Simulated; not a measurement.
Consider the redistribution: `N[SiH](F)F` + `C[SiH2][AlH][OH]` → `C[SiH2][SiH](F)F` + `[NH2][AlH][OH]`.

Calculated with an electronic-structure code (gas phase, PBE0-D4/def2-TZVP geometries, no zero-point term in ΔE). CBS: MP2 limit from def2 TZ/QZ plus the TZ coupled-cluster correction, frozen cores. This one scheme is used for every species. DFT in def2-TZVPP. B3LYP here is the variant with VWN-RPA as its local correlation; programs differ in this. One conformer a species, not always the lowest.

`N[SiH](F)F`:

```xyz
7

N    -0.281    1.007    0.115
Si    0.083   -0.621   -0.111
F     0.612   -0.808   -1.594
F     1.259   -1.174    0.807
H    -0.892    1.311    0.854
H     0.315    1.747   -0.217
H    -1.096   -1.462    0.146
```

`C[SiH2][AlH][OH]`:

```xyz
11

C    -1.228    0.712   -1.137
Si   -0.207   -0.810   -0.712
Al    1.246   -0.500    1.235
O     1.098    1.004    2.018
H    -0.579    1.559   -1.366
H    -1.862    0.997   -0.295
H    -1.868    0.524   -2.002
H    -1.117   -1.970   -0.461
H     0.623   -1.204   -1.891
H     2.287   -1.554    1.820
H     1.608    1.243    2.791
```

`C[SiH2][SiH](F)F`:

```xyz
11

C    -1.551    0.708   -0.302
Si   -0.440   -0.491    0.612
Si    1.770   -0.320   -0.147
F     1.815   -0.607   -1.717
F     2.285    1.178    0.053
H    -1.540    0.501   -1.374
H    -2.581    0.627    0.053
H    -1.215    1.736   -0.150
H    -0.879   -1.900    0.410
H    -0.437   -0.219    2.077
H     2.773   -1.212    0.485
```

`[NH2][AlH][OH]`:

```xyz
7

N    -0.908   -0.760    0.619
Al    0.269    0.011   -0.439
O     0.963    1.458    0.114
H    -1.196   -0.408    1.517
H    -1.387   -1.619    0.405
H     0.649   -0.632   -1.831
H     1.611    1.951   -0.386
```

Is it downhill or uphill in electronic energy at CCSD(T)/CBS, and by how much? (Best estimate.)

The program gave: Downhill: ΔE = -5.5 kJ/mol.

What do these levels give: BLYP-D4, B3LYP-D4, CAM-B3LYP-D4, ωB97X-V, BLYP, r2SCAN, RPA@PBE/def2-TZVPP, CCSD(T)/def2-SVP, HF/def2-TZVPP, MP2/def2-TZVPP, CCSD/def2-TZVPP, HF/def2-QZVPP? (Estimate.)

Computed: BLYP-D4 -13.4, B3LYP-D4 -9.7, CAM-B3LYP-D4 -8.2, ωB97X-V -6.7, BLYP -12.2, r2SCAN -7.4, RPA@PBE/def2-TZVPP -4.3, CCSD(T)/def2-SVP -3.6, HF/def2-TZVPP -0.1, MP2/def2-TZVPP -5.8, CCSD/def2-TZVPP -3.1, HF/def2-QZVPP -0.8 kJ/mol.

Largest T1 diagnostic among the species: 0.012.

From BLYP to BHLYP (50 % exact exchange), in def2-TZVPP and without D4, ΔE moves by +7.7 kJ/mol. In def2-TZVPP, CCSD(T) changes the Hartree–Fock value by −3.5 kJ/mol (the triples alone add −0.5 kJ/mol) and MP2 changes it by −5.7 kJ/mol.

Wall-clock times of runs on species here (7 to 11 atoms): BLYP-D4/def2-TZVPP single point (4 runs), 0.85 to 2.2 s each; CCSD(T)/def2-SVP single point (4 runs), 2.1 to 3.5 s each; B3LYP-D4/def2-TZVPP single point (4 runs), 1.9 to 4.9 s each; wB97X-V/def2-TZVPP single point (4 runs), 3 to 8.5 s each; PBE0-D4/def2-TZVP relaxation (4 runs), 9.5 to 30 s each; PBE0-D4/def2-TZVP vibrational analysis (4 runs), 62 s to 2.4 min each. They ran on 2 to 4 threads of various AMD EPYC and Intel Xeon processors (where recorded). Some hosts were shared with other jobs. The program was a development build.
